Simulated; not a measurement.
`Cl[CH2][ZnH]` + NH₃ → `[NH2][ZnH]` + `CCl` at 600 K and 1 bar (ligand exchange at a Zn–C bond).

Calculated with an electronic-structure code (gas phase, PBE0-D4/def2-TZVP geometries, no zero-point term in ΔE). CBS: MP2 limit from def2 TZ/QZ plus the TZ coupled-cluster correction, frozen cores. This one scheme is used for every species. Scalar relativity is left out up to krypton.

```
       species  CCSD(T)/CBS energy (Eh)  H − E (kJ/mol)  S (J/(mol·K))
`Cl[CH2][ZnH]`              -2277.98947           127.3          356.2
           NH₃                -56.50880           112.4          219.5
  `[NH2][ZnH]`              -1834.88092           113.5          307.4
         `CCl`               -499.63220           125.0          268.9
```

H − E and S are ideal-gas, rigid-rotor, harmonic terms from PBE0-D4/def2-TZVP. 1 Eh = 2625.50 kJ/mol, R = 8.31446 J/(mol·K).

Task: By hand: ΔE, ΔH, ΔS and ΔG.

Result: ΔE = (-1834.88092) + (-499.63220) − (-2277.98947) − (-56.50880) = -0.01485 Eh = -39.0 kJ/mol. Δ(H − E) = 113.5 + 125.0 − 127.3 − 112.4 = -1.2, so ΔH = -40.2 kJ/mol. ΔS = 307.4 + 268.9 − 356.2 − 219.5 = 0.6 J/(mol·K). ΔG = -40.2 − 600 × (0.6)/1000 = -40.6 kJ/mol.

Task: By hand: the equilibrium constant, and the temperature at which ΔG would vanish if ΔH and ΔS stayed fixed.

Result: log₁₀ K = −ΔG/(RT ln 10) = 3.5. ΔH and −TΔS have one sign here, so there is no such temperature. One of them is within its doubt of zero, so this could turn.

The number of gas molecules stays the same, so ΔS is small and ΔH decides. A doubt of 5 kJ/mol in ΔE shifts log₁₀ K by 0.4 here. These are equilibria of isolated gas molecules and say nothing of rates. Largest T1 diagnostic: 0.016 (customary marks: 0.02 for closed shells, 0.045 for open ones).

Wall times of runs on species here (4 to 6 atoms): PBE0-D4/def2-TZVP relaxation (4 runs), 2.4 to 14 s each; PBE0-D4/def2-TZVP vibrational analysis (4 runs), 7.5 to 59 s each. They ran on 2 threads of AMD EPYC 7R13 or Arm Neoverse V2 (where recorded). Some hosts were shared, so the times are rough. The program was a development build.
